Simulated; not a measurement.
Results of a calculation; reference values are marked as such.
The uranium ion U+, 91 electrons, occupied as [Rn] 5f4 7s1 (not the ground configuration).

Level of theory: scalar-relativistic Kohn-Sham, LDA (Slater exchange, Perdew-Wang correlation), spin-polarised, spherical densities, point nucleus; open shells are filled with parallel spins first (spin-orbit coupling, left out, can overturn this in heavy ions) (a radial shooting solver on a logarithmic mesh with Libxc functionals).

Energy parts (eV):
| part | energy |
|---|---|
| total | -760965.03 |
| kinetic | 895904.60 |
| electron-nucleus | -1927518.94 |
| Hartree | 283116.79 |
| exchange-correlation | -12467.48 |

Orbitals (lengths in bohr, moments of r in powers of bohr; r(max) is where P^2 peaks):
orbital  occ.  eigenvalue (eV)      <r^2>    r(max)
1s up       1        -116026.7  0.0002615  0.008119
1s down     1        -116026.7  0.0002615  0.008119
2s up       1        -21696.66   0.003909   0.04829
2s down     1        -21696.64   0.003909   0.04829
2p up       3        -18020.31   0.003498   0.04128
2p down     3        -18020.30   0.003498   0.04128
3s up       1        -5478.850    0.02505    0.1367
3s down     1        -5478.549    0.02505    0.1367
3p up       3        -4459.014    0.02688    0.1395
3p down     3        -4458.704    0.02688    0.1395
3d up       5        -3576.097    0.02237    0.1140
3d down     5        -3575.847    0.02237    0.1140
4s up       1        -1396.546     0.1157    0.3044
4s down     1        -1396.313     0.1157    0.3044
4p up       3        -1063.543     0.1353    0.3255
4p down     3        -1063.328     0.1353    0.3256
4d up       5        -729.3026     0.1476    0.3286
4d down     5        -729.0690     0.1476    0.3286
4f up       7        -374.7624     0.1474    0.2852
4f down     7        -374.4351     0.1473    0.2852
5s up       1        -312.5150     0.4974    0.6327
5s down     1        -311.4411     0.4960    0.6322
5p up       3        -209.5319     0.6355    0.7039
5p down     3        -208.1362     0.6331    0.7031
5d up       5        -101.7424     0.8942    0.7982
5d down     5         -99.9881     0.8901    0.7964
6s up       1         -52.2161      2.452     1.353
6s down     1         -50.2209      2.471     1.354
6p up       3         -28.0088      3.833     1.626
6p down     3         -26.3078      3.888     1.633
7s up       1          -9.3497      16.09     3.380
7s down     0          -8.2628      17.18     3.432
5f up       4          -7.4602      3.194     1.080
5f down     0          -5.5802      3.509     1.079

The highest occupied level is 5f up at -7.460 eV. The configuration is held as typed, so some empty levels lie below it. The density falls to 0.001 e/bohr^3 at r = 4.64 bohr. Spin moment in Bohr magnetons: 5.

Time and hardware: the run behind this took 0.35 s of wall time on one thread (processor not recorded).
